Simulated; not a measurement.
`BNBN[SiH3]` + `CCC(C)O` → `CCBN[SiH3]` + `BNC(C)O`  (formal exchange of groups at a B–N bond)

Isolated molecules relaxed with PBE0-D4/def2-TZVP; ΔE leaves out vibrations. CCSD(T)/CBS is the MP2 limit (def2-TZVPP, def2-QZVPP) plus CCSD(T) − MP2 in def2-TZVPP, frozen cores. Functionals use def2-TZVPP. B3LYP here is the variant with VWN-RPA as its local correlation; programs differ in this. Each species was taken in one conformer, which may not be the lowest.

`BNBN[SiH3]`:

```xyz
13

B     0.316   -1.728    0.742
N    -0.495   -0.760    1.349
B    -0.614    0.654    1.074
N    -0.161    1.268   -0.110
Si    0.408    0.675   -1.649
H     1.036   -1.419   -0.162
H     0.304   -2.854    1.148
H    -1.023   -1.066    2.154
H    -1.144    1.338    1.906
H    -0.294    2.268   -0.106
H    -0.377   -0.506   -2.086
H     0.191    1.795   -2.605
H     1.853    0.335   -1.653
```

`CCC(C)O`:

```xyz
15

C    -1.342    1.278    0.527
C    -0.268    0.697   -0.377
C     0.234   -0.669    0.071
C     1.292   -1.218   -0.857
O     0.817   -0.618    1.364
H    -1.718    2.226    0.137
H    -2.194    0.598    0.620
H    -0.959    1.482    1.532
H     0.588    1.378   -0.430
H    -0.660    0.598   -1.395
H    -0.622   -1.363    0.086
H     2.154   -0.547   -0.882
H     0.900   -1.321   -1.871
H     1.630   -2.197   -0.513
H     0.148   -0.324    1.987
```

`CCBN[SiH3]`:

```xyz
15

C     2.143   -0.901    0.968
C     1.409    0.329    0.436
B    -0.145    0.131    0.319
N    -0.873    0.494   -0.827
Si   -2.591    0.348   -1.067
H     3.211   -0.713    1.102
H     1.737   -1.213    1.934
H     2.043   -1.750    0.287
H     1.851    0.651   -0.515
H     1.570    1.163    1.135
H    -0.763   -0.343    1.236
H    -0.338    0.885   -1.592
H    -3.203    1.681   -1.315
H    -3.171   -0.258    0.152
H    -2.881   -0.505   -2.252
```

`BNC(C)O`:

Cartesian coordinates in Å:
```
B -0.022 -0.354 -2.033
N 0.366 -0.453 -0.706
C -0.367 0.023 0.443
C 0.461 0.944 1.308
O -0.772 -1.048 1.264
H 0.691 -0.801 -2.883
H -1.066 0.177 -2.287
H 1.237 -0.902 -0.458
H -1.239 0.558 0.047
H -0.121 1.274 2.168
H 1.345 0.416 1.676
H 0.782 1.815 0.735
H -1.294 -1.650 0.725
```

| level | ΔE (kJ/mol) | difference from CCSD(T)/CBS |
| --- | --- | --- |
| r2SCAN-D4 | 76.2 | -2.9 |
| PBE0-D4 | 74.5 | -4.6 |
| B3LYP-D4 | 76.6 | -2.5 |
| B2PLYP | 74.3 | -4.8 |
| PBE | 67.4 | -11.7 |
| PBE0 | 71.3 | -7.8 |
| CCSD/def2-TZVPP | 77.0 | -2.1 |
| HF/def2-QZVPP | 77.2 | -1.9 |
| MP2/def2-QZVPP | 80.8 | 1.7 |
| MP2/CBS(def2) | 81.6 | 2.5 |
| CCSD(T)/CBS | 79.1 | 0 |

Largest T1 diagnostic among the species: 0.013.

The D4 term adds +6.1 kJ/mol with B3LYP and +3.2 kJ/mol with PBE0; it sums over pairs of atoms, weighted by their polarisabilities, and B3LYP, whose exchange is more repulsive, gets the larger term. From PBE to PBE0 (25 % exact exchange), in def2-TZVPP and without D4, ΔE moves by +4.0 kJ/mol.

CCSD(T)/CBS has its own doubt, a few kJ/mol and more with outer-core shells, so smaller differences from it don't rank the levels.

Wall-clock times of runs on species here (13 to 15 atoms): PBE0-D4/def2-TZVPP single point (4 runs), 1.8 to 3.9 s each; r2SCAN-D4/def2-TZVPP single point (4 runs), 2.8 to 5.5 s each; B3LYP-D4/def2-TZVPP single point (4 runs), 3.1 to 7 s each; PBE0-D4/def2-TZVP relaxation (4 runs), 11 to 34 s each; PBE0-D4/def2-TZVP vibrational analysis, 2.1 min; CCSD(T)/def2-TZVPP single point (4 runs), 2.5 to 6.5 min each. They ran on 4 threads of various Arm Neoverse and Intel Xeon processors. The hosts were shared with other jobs. The program was a development build.
